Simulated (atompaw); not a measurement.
# LDA (PW92) PAW (atompaw) dataset for Sn, scalar-relativistic all-electron reference.

The input file (atompaw 4.2.0.5):

```
Sn 50
LDA-PW scalarrelativistic loggrid 1500 logderivrange -3 5 201
5 5 4 0 0 0
5 0 1
5 1 3
0 0 0
c
c
c
c
v
c
c
c
v
c
c
2
2.35 2.00 2.30 2.30
y
0.6
n
y
1.2
n
y
0.05
y
1
n
custom polynom gramschmidtortho besselshape
3 0 troulliermartins
2.35
2.35
2.35
2.20
2.35
2.35
PWSCFOUT
UPFDX 0.0125d0 UPFXMIN -7.d0 UPFZMESH 50.d0
END
```

Command:

```bash
atompaw < Sn.input > Sn.log
```

Resulting log (summary file):

```
[... start of the log left out ...]
   Valence                  :     -322.34474649565726

 PAW parameters:
       lmax =            2
         rc =    2.3611806159252438
        irc =         1095
   rc_shape =    2.0014695075981659
    rc_vloc =    2.3003586401117952
    rc_core =    2.3003586401117952
   Vloc: Norm-conserving Troullier-Martins with l= 3;e=   0.0000E+00
   Projector type: polynomial pseudization + Gram-Schmidt ortho.
   Bessel compensation charge shape zeroed at   2.0015E+00

 Number of basis functions     6
 No.   n  nodes  l      Energy         Cp coeff         Occ
  1    5    4    0   -0.8588312E+00  0.1000000E+01  0.1000000E+01
  2  999    5    0    0.6000000E+00  0.6210830E-02  0.0000000E+00
  3    5    3    1   -0.3291400E+00  0.1000000E+01  0.3000000E+01
  4  999    4    1    0.1200000E+01  0.1341597E-01  0.0000000E+00
  5  999    2    2    0.5000000E-01  0.1000000E+01  0.0000000E+00
  6  999    3    2    0.1000000E+01  0.7581400E-01  0.0000000E+00

 Eigenvalues of overlap operator (in the basis of projectors):
    1       -7.03962941E-02
    2        3.36493724E-01
    3        4.33734093E-01
    4        1.38656618E+01
    5        1.57453223E+01
    6        1.79916844E+02

The overlap operator has at least one negative eigenvalue!
It might be not positive definite...
Program is stopping.
This probably means that your projectors are too similar
or that your PAW basis is incomplete.
Advice: try to change your input parameters (f.i. : reference energies).
```

The run stopped because the overlap operator built from these waves and projectors is not positive definite.

The run took about 2.2 s on one core of a shared server CPU.
